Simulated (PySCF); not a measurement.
These 5 structures share the formula C6H11PSe. The calculation used PySCF 2.14.0, PBE0-D3(BJ)/def2-SVP geometry optimisation, gas phase. One conformer each; no zero-point energy, no entropy. No frequencies were run at this level. Point groups hold within 0.08 Å.

**Question.** Order them by energy at this level, lowest first, and give relative energies in kJ/mol.
A. `[CH3:1][C:2]1=[C:3]([CH3:4])[P@@H:5](=[Se:6])[CH2:7][CH2:8]1` with C2–C3–P5–Se6 -138°, C3–P5–C7–C8 19°, P5–C7–C8–C2 -22°, C1–C2–C8–C7 -166°
B. `[CH3:1][CH2:2][C:3]1=[CH:4][CH2:5][P@@H:6](=[Se:7])[CH2:8]1` with C1–C2–C3–C4 -119°, C3–C4–C5–P6 17°, C4–C5–P6–Se7 -152°, C5–P6–C8–C3 23°, C2–C3–C8–P6 163°
C. `[CH:1]#[C:2][CH2:3][P@H:4](=[Se:5])[CH2:6][CH2:7][CH3:8]` with C2–C3–P4–Se5 180°, C3–P4–C6–C7 67°, P4–C6–C7–C8 174°
D. `[CH:1]#[C:2][CH2:3][P@@:4]([CH3:5])(=[Se:6])[CH2:7][CH3:8]` with C2–C3–P4–C5 55°, C3–P4–C7–C8 178°
E. `[Se]=[P@]12CC[C@H](CC1)C2`

**Answer.** E (0.0), A (71.0), B (89.6), D (213.4), C (255.6).

As drawn, the highest has a C≡C bond, which the lowest lacks.

```json
{"SMILES": "[Se]=[P@]12CC[C@H](CC1)C2", "E (Eh)": "-2976.96920", "E rel (kJ/mol)": "0.0", "dipole (D)": "5.20", "point group": "Cs", "A, B, C (MHz)": "2785, 726.7, 681.3"}
{"SMILES": "CC1=C(C)[P@@H](=[Se])CC1", "E (Eh)": "-2976.94216", "E rel (kJ/mol)": "71.0", "dipole (D)": "5.51", "point group": "C1", "A, B, C (MHz)": "2373, 666.6, 552.1"}
{"SMILES": "CCC1=CC[P@@H](=[Se])C1", "E (Eh)": "-2976.93509", "E rel (kJ/mol)": "89.6", "dipole (D)": "5.00", "point group": "C1", "A, B, C (MHz)": "3060, 495.4, 448.9"}
{"SMILES": "C#CC[P@@](C)(=[Se])CC", "E (Eh)": "-2976.88792", "E rel (kJ/mol)": "213.4", "dipole (D)": "4.46", "point group": "C1", "A, B, C (MHz)": "1687, 735.7, 610.2"}
{"SMILES": "C#CC[P@H](=[Se])CCC", "E (Eh)": "-2976.87184", "E rel (kJ/mol)": "255.6", "dipole (D)": "4.19", "point group": "C1", "A, B, C (MHz)": "1282, 735.7, 504.4"}
```

**Question.** How do the relative energies change in single points at PBE0/pcSseg-1 (no added dispersion term) on the same geometries?

**Answer.** 
| SMILES | PBE0-D3(BJ)/def2-SVP (kJ/mol) | PBE0/pcSseg-1 (kJ/mol) | shift |
| --- | --- | --- | --- |
| [Se]=[P@]12CC[C@H](CC1)C2 | 0.0 | 0.0 | 0.0 |
| CC1=C(C)[P@@H](=[Se])CC1 | 71.0 | 59.9 | -11.1 |
| CCC1=CC[P@@H](=[Se])C1 | 89.6 | 76.4 | -13.2 |
| C#CC[P@@](C)(=[Se])CC | 213.4 | 193.0 | -20.4 |
| C#CC[P@H](=[Se])CCC | 255.6 | 232.9 | -22.7 |

Each column counts from its own lowest isomer. The order is unchanged; the largest shift is 22.7 kJ/mol.

Wall times with 19 atoms in the input: PBE0/pcSseg-1 NMR shielding (5 runs), 37 to 92 s each; PBE0-D3(BJ)/def2-SVP geometry optimisation (5 runs), 89 s to 7.2 min each. They ran on one thread of various Arm Neoverse processors. Each time covers all that its run computed. The hosts were shared, so the times are rough.
